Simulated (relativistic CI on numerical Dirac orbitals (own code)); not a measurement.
## Energy levels of Fl LXXXIX

Method of calculation: Dirac-Coulomb-Breit CI, separate exchange-only KLI orbitals for each configuration, a model potential for QED, unscaled Slater integrals (own radial code, finite nucleus).

CI space (outside the closed core [Ne]): 3s2.3p6.3d8, 3s2.3p5.3d9, 3s2.3p4.3d10, 3s.3p6.3d9, 3p6.3d10, 3s2.3p6.3d7.4s, 3s.3p5.3d10, 3s2.3p6.3d7.4p, 3s2.3p6.3d7.4d, 3s2.3p4.3d9.4s, 3s2.3p5.3d8.4s, 3s2.3p6.3d7.4f, 3s2.3p6.3d6.4s2, 3s2.3p4.3d9.4p, 3s2.3p6.3d6.4s.4p, 3s2.3p5.3d8.4p, 3s2.3p4.3d9.4d, 3s2.3p6.3d6.4s.4d, 3s2.3p6.3d7.5s, 3s2.3p6.3d6.4p2, 3s2.3p5.3d7.4s2, 3s2.3p5.3d8.4d, 3s.3p5.3d9.4s, 3s2.3p6.3d7.5p, 3s2.3p5.3d8.4f, 3s2.3p6.3d6.4p.4d, 3s2.3p5.3d7.4s.4p, 3s2.3p6.3d7.5d, 3s.3p5.3d9.4p, 3s.3p6.3d8.4s, 3s2.3p6.3d7.5f, 3s2.3p6.3d7.5g, 3s.3p5.3d9.4d, 3s2.3p4.3d8.4s2, 3s.3p6.3d8.4p, 3s2.3p6.3d7.6s. Levels of other configurations are missing.

```tsv
No.	Configuration	Term	J	E (10³ cm⁻¹)	%	Next component (%)	jj configuration (%)
41	3d7(4P).4s	5P	1	38230.0	27	26 3P	3d3/2^3 3d5/2^4 4s (100)
42	3d7(4P).4s	5P	3	38244.1	51	27 3D	3d3/2^3 3d5/2^4 4s (100)
43	3d7(2H).4s	1H	5	38264.7	60	39 3H	3d3/2^3 3d5/2^4 4s (100)
44	3d7(4P).4s	3P	1	38273.9	49	19 5P	3d3/2^3 3d5/2^4 4s (100)
45	3d7(2P).4s	3P	0	38295.0	100		3d3/2^3 3d5/2^4 4s (100)
46	3d7(4P).4s	3P	2	38300.5	42	20 1D	3d3/2^3 3d5/2^4 4s (100)
47	3d7(2F).4s	3F	4	38376.2	66	17 3G	3d3/2^3 3d5/2^4 4s (100)
48	3d7(2F).4s	3F	3	38391.2	50	26 3G	3d3/2^3 3d5/2^4 4s (100)
49	3s.3p6.3d9	1D	2	38411.7	56	43 3D	3s 3d5/2^5 (99)
50	3d7(2F).4s	1F	3	38435.5	43	29 3D	3d3/2^3 3d5/2^4 4s (100)
51	3s2.3p5.3d9	3F°	2	38442.8	74	20 1D°	3p1/2 3p3/2^4 3d3/2^3 3d5/2^6 (100)
52	3d7(2F).4s	3F	2	38444.8	57	18 1D	3d3/2^3 3d5/2^4 4s (99)
53	3d7(2D).4s	3D	1	38715.1	88	6 1P	3d3/2^3 3d5/2^4 4s (100)
54	3d7(2D).4s	3D	2	38728.0	53	36 1D	3d3/2^3 3d5/2^4 4s (100)
55	3s2.3p5.3d9	3D°	1	38965.1	49	34 1P°	3p1/2 3p3/2^4 3d3/2^3 3d5/2^6 (100)
56	3d7(4F).4p	5G°	4	39684.3	34	23 3G°	3d3/2^3 3d5/2^4 4p1/2 (100)
57	3d7(4F).4p	5F°	3	39689.6	29	24 5D°	3d3/2^3 3d5/2^4 4p1/2 (100)
58	3d7(2H).4p	3I°	5	39747.2	28	26 3G°	3d3/2^3 3d5/2^4 4p1/2 (100)
59	3d7(4F).4p	3F°	4	39776.8	24	24 5D°	3d3/2^3 3d5/2^4 4p1/2 (100)
60	3d7(2D).4p	3F°	2	39840.1	30	19 5G°	3d3/2^3 3d5/2^4 4p1/2 (100)
61	3d7(2P).4p	3D°	1	39841.4	38	30 5D°	3d3/2^3 3d5/2^4 4p1/2 (100)
62	3d7(2H).4p	3I°	6	39844.2	39	33 1I°	3d3/2^3 3d5/2^4 4p1/2 (100)
63	3d7(4P).4p	5P°	2	39855.1	20	20 3D°	3d3/2^3 3d5/2^4 4p1/2 (100)
64	3d7(2P).4p	3P°	0	39859.8	43	40 5D°	3d3/2^3 3d5/2^4 4p1/2 (100)
65	3d7(2H).4p	3G°	5	39889.1	60	20 3H°	3d3/2^3 3d5/2^4 4p1/2 (100)
66	3d7(4P).4p	3D°	3	39911.7	32	20 3F°	3d3/2^3 3d5/2^4 4p1/2 (100)
67	3d7(2P).4p	3D°	1	39920.6	34	19 5P°	3d3/2^3 3d5/2^4 4p1/2 (100)
68	3d7(2F).4p	3G°	4	39990.5	31	28 1G°	3d3/2^3 3d5/2^4 4p1/2 (100)
69	3d7(2F).4p	3F°	3	40004.9	33	28 3G°	3d3/2^3 3d5/2^4 4p1/2 (100)
70	3d7(2F).4p	1F°	3	40061.7	29	28 3G°	3d3/2^3 3d5/2^4 4p1/2 (100)
71	3d7(2F).4p	3F°	2	40074.0	25	24 3D°	3d3/2^3 3d5/2^4 4p1/2 (100)
72	3d7(2D).4p	3F°	2	40320.7	66	21 1D°	3d3/2^3 3d5/2^4 4p1/2 (100)
73	3d7(2D).4p	3D°	1	40379.3	46	31 1P°	3d3/2^3 3d5/2^4 4p1/2 (100)
74	3d7(4F).4s	5F	3	42370.9	49	24 3D	3d3/2^2 3d5/2^5 4s (100)
75	3d7(4F).4s	5F	2	42382.5	55	14 3F	3d3/2^2 3d5/2^5 4s (100)
76	3d7(4F).4s	3F	2	42454.3	38	32 5P	3d3/2^2 3d5/2^5 4s (100)
77	3s.3p6.3d9	3D	1	42454.3	90	4 3s2.3p6.3d7.4s 3P	3s 3d3/2^3 3d5/2^6 (90)
78	3d7(2P).4s	3P	1	42455.4	37	28 5F	3d3/2^2 3d5/2^5 4s (90)
79	3d7(2G).4s	3G	5	42467.1	38	29 3H	3d3/2^2 3d5/2^5 4s (100)
80	3d7(2H).4s	3H	4	42472.8	45	35 3G	3d3/2^2 3d5/2^5 4s (100)
81	3d7(2G).4s	1G	4	42511.5	38	34 3F	3d3/2^2 3d5/2^5 4s (100)
82	3d7(2G).4s	3G	3	42520.7	48	30 3F	3d3/2^2 3d5/2^5 4s (100)
83	3d7(4P).4s	3P	1	42526.1	41	27 1P	3d3/2^2 3d5/2^5 4s (100)
84	3s.3p6.3d9	3D	2	42528.5	55	41 1D	3s 3d3/2^3 3d5/2^6 (97)
85	3d7(4P).4s	3P	0	42553.9	100		3d3/2^2 3d5/2^5 4s (100)
86	3d7(2D).4s	3D	3	42885.6	61	15 5P	3d3/2^2 3d5/2^5 4s (100)
87	3d7(2D).4s	1D	2	42916.4	37	24 3D	3d3/2^2 3d5/2^5 4s (100)
88	3p5.3d8(3F)<4G°>.4s	5G°	6	43070.3	84	16 3H°	3p3/2^3 3d5/2^4 4s (100)
89	3p5.3d8(3F)<4G°>.4s	3G°	5	43174.9	67	16 5G°	3p3/2^3 3d5/2^4 4s (100)
90	3p5.3d8(1D)<2D°>.4s	3D°	3	43271.2	55	18 5P°	3p3/2^3 3d5/2^4 4s (99)
91	3p5.3d8(1D)<2F°>.4s	3F°	4	43280.6	51	40 5D°	3p3/2^3 3d5/2^4 4s (100)
92	3p5.3d8(1D)<2D°>.4s	1D°	2	43324.5	32	28 3D°	3p3/2^3 3d5/2^4 4s (100)
93	3p5.3d8(3F)<4F°>.4s	5F°	5	43332.7	55	38 3G°	3p3/2^3 3d5/2^4 4s (98)
94	3p5.3d8(3P)<4D°>.4s	3D°	3	43357.8	33	30 1F°	3p3/2^3 3d5/2^4 4s (100)
95	3p5.3d8(3F)<4F°>.4s	3F°	4	43417.0	46	22 1G°	3p3/2^3 3d5/2^4 4s (99)
96	3p5.3d8(1D)<2P°>.4s	3P°	0	43537.0	63	26 1S°	3p3/2^3 3d5/2^4 4s (97)
97	3p5.3d8(1D)<2P°>.4s	3P°	1	43571.4	40	27 3S°	3p3/2^3 3d5/2^4 4s (99)
98	3p5.3d8(3F)<2F°>.4s	3F°	4	43723.8	45	37 5D°	3p3/2^3 3d5/2^4 4s (97)
99	3p5.3d8(3F)<4D°>.4s	3D°	3	43744.9	30	24 1F°	3p3/2^3 3d5/2^4 4s (95)
100	3p5.3d8(1S)<2P°>.4s	3P°	2	43765.4	58	18 3D°	3p3/2^3 3d5/2^4 4s (98)
101	3p5.3d8(3F)<2D°>.4s	3D°	3	43783.2	60	11 3F°	3p3/2^3 3d5/2^4 4s (98)
102	3p5.3d8(3F)<2D°>.4s	1D°	2	43816.5	37	21 3D°	3p3/2^3 3d5/2^4 4s (99)
103	3p5.3d8(1S)<2P°>.4s	1P°	1	43825.6	40	28 3P°	3p3/2^3 3d5/2^4 4s (99)
104	3p5.3d8(1S)<2P°>.4s	3P°	2	43907.5	45	18 3D°	3p3/2^3 3d5/2^4 4s (96)
105	3p5.3d8(1S)<2P°>.4s	1P°	1	43944.8	30	28 3D°	3p3/2^3 3d5/2^4 4s (96)
106	3d7(4F).4p	5G°	3	43990.7	42	27 3F°	3d3/2^2 3d5/2^5 4p1/2 (100)
107	3d7(4F).4p	3D°	2	43999.5	26	24 5F°	3d3/2^2 3d5/2^5 4p1/2 (100)
108	3d7(2P).4p	3D°	1	44062.9	32	28 5D°	3d3/2^2 3d5/2^5 4p1/2 (100)
109	3d7(2H).4p	3I°	5	44071.4	39	22 1H°	3d3/2^2 3d5/2^5 4p1/2 (100)
110	3d7(2G).4p	3H°	4	44096.9	34	31 3G°	3d3/2^2 3d5/2^5 4p1/2 (100)
```

Energies count from the lowest computed level; ° marks odd parity. Percentages are summed over parent terms; the parents shown are those of the largest component, closed shells are left out there, and <> holds an intermediate term. Filled j subshells are mostly left out of the jj labels.

The mean weight of the leading LS term, summed over parents, in these 70 levels is 47 %, and that of the leading jj configuration (from the same eigenvectors) 99 %, so jj coupling describes them better and the LS labels are nominal.

At this charge energies of transitions that change n are usually good to better than 1 %, and those within a shell (Δn = 0) to a few per cent.

LS names give the leading component of a level, which can be under half, so a name can repeat, a term be missing and a line seem to break the LS rules.

The calculation behind this took 16 s of wall time on one thread (processor not recorded).
